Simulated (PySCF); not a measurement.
Os(Cp)2 (C10H10Os), SMILES [Os+2].c1cc[cH-]c1.c1cc[cH-]c1 (of its parts, which are bonded in the computed structure), neutral, multiplicity 1. Atoms are numbered in the order given.

```xyz
21

Os     0.0000     0.0000     0.0000
C      0.3766     1.1591     1.8188
C      1.2188     0.0000     1.8188
C      0.3766    -1.1591     1.8188
C     -0.9860    -0.7164     1.8188
C     -0.9860     0.7164     1.8188
H      0.7129     2.1942     1.8365
H      2.3072     0.0000     1.8365
H      0.7129    -2.1942     1.8365
H     -1.8665    -1.3561     1.8365
H     -1.8665     1.3561     1.8365
C      0.3766    -1.1591    -1.8188
C      1.2188     0.0000    -1.8188
C      0.3766     1.1591    -1.8188
C     -0.9860     0.7164    -1.8188
C     -0.9860    -0.7164    -1.8188
H      0.7129    -2.1942    -1.8365
H      2.3072     0.0000    -1.8365
H      0.7129     2.1942    -1.8365
H     -1.8665     1.3561    -1.8365
H     -1.8665    -1.3561    -1.8365
```
Charge 0, spin multiplicity 1.

Geometry: PBE0-D3(BJ)/def2-SVP. The multiplicity is an assumed one; no other spin state was optimised. The isomer is the one that the SMILES or the coordinates give; other isomers of the formula were not compared. The def2 effective core potentials stand for the cores of Os; spin–orbit coupling is left out.

Calculation: PySCF with r2SCAN/def2-SVP.

ESP charges are fitted to the potential on shells at 1.4 to 2.0 van der Waals radii. Atomic charges (e):

```json
[
 {"atom": "Os1", "ESP fit": "-0.34", "Mulliken": "-0.21", "Löwdin": "-0.48"},
 {"atom": "C2", "ESP fit": "-0.13", "Mulliken": "-0.02", "Löwdin": "0.00"},
 {"atom": "C3", "ESP fit": "-0.11", "Mulliken": "-0.02", "Löwdin": "0.00"},
 {"atom": "C4", "ESP fit": "-0.13", "Mulliken": "-0.02", "Löwdin": "0.00"},
 {"atom": "C5", "ESP fit": "-0.13", "Mulliken": "-0.02", "Löwdin": "0.00"},
 {"atom": "C6", "ESP fit": "-0.13", "Mulliken": "-0.02", "Löwdin": "0.00"},
 {"atom": "H7", "ESP fit": "0.16", "Mulliken": "0.04", "Löwdin": "0.05"},
 {"atom": "H8", "ESP fit": "0.15", "Mulliken": "0.04", "Löwdin": "0.05"},
 {"atom": "H9", "ESP fit": "0.16", "Mulliken": "0.04", "Löwdin": "0.05"},
 {"atom": "H10", "ESP fit": "0.16", "Mulliken": "0.04", "Löwdin": "0.05"},
 {"atom": "H11", "ESP fit": "0.16", "Mulliken": "0.04", "Löwdin": "0.05"},
 {"atom": "C12", "ESP fit": "-0.13", "Mulliken": "-0.02", "Löwdin": "0.00"},
 {"atom": "C13", "ESP fit": "-0.11", "Mulliken": "-0.02", "Löwdin": "0.00"},
 {"atom": "C14", "ESP fit": "-0.13", "Mulliken": "-0.02", "Löwdin": "0.00"},
 {"atom": "C15", "ESP fit": "-0.13", "Mulliken": "-0.02", "Löwdin": "0.00"},
 {"atom": "C16", "ESP fit": "-0.13", "Mulliken": "-0.02", "Löwdin": "0.00"},
 {"atom": "H17", "ESP fit": "0.16", "Mulliken": "0.04", "Löwdin": "0.05"},
 {"atom": "H18", "ESP fit": "0.15", "Mulliken": "0.04", "Löwdin": "0.05"},
 {"atom": "H19", "ESP fit": "0.16", "Mulliken": "0.04", "Löwdin": "0.05"},
 {"atom": "H20", "ESP fit": "0.16", "Mulliken": "0.04", "Löwdin": "0.05"},
 {"atom": "H21", "ESP fit": "0.16", "Mulliken": "0.04", "Löwdin": "0.05"}
]
```
